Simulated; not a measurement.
Reaction (ligand exchange at the Si–O bond): `O[Si](F)(Cl)O[SiH3]` + `NCN` → `NCN[SiH3]` + `O[Si](O)(F)Cl`

Computed with an electronic-structure code on PBE0-D4/def2-TZVP structures; ΔE is electronic, products minus reactants. CBS: MP2 limit from def2 TZ/QZ plus the TZ coupled-cluster correction, frozen cores. This one scheme is used for every species. DFT in def2-TZVPP. Each species was taken in one conformer, which may not be the lowest.

```json
{"level": "r2SCAN-D4", "ΔE (kJ/mol)": "55.8"}
{"level": "MP2/def2-TZVPP", "ΔE (kJ/mol)": "57.0"}
```

(1) What does CCSD(T)/CBS give? (Best estimate.)

Largest T1 diagnostic among the species: 0.011.

Results:

(1) The program gave: +58.7 kJ/mol. The listed levels differ from it by -2.9, -1.7 kJ/mol.

In def2-TZVPP, CCSD(T) changes the Hartree–Fock value by −11.6 kJ/mol (the triples alone add −1.7 kJ/mol) and MP2 changes it by −13.3 kJ/mol.

CCSD(T)/CBS has its own doubt, a few kJ/mol and more with outer-core shells, so smaller differences from it don't rank the levels.

Wall time of a run on species here: PBE0-D4/def2-TZVP vibrational analysis, 65 s. It ran on 2 threads of Arm Neoverse V1. Shared host; development build.
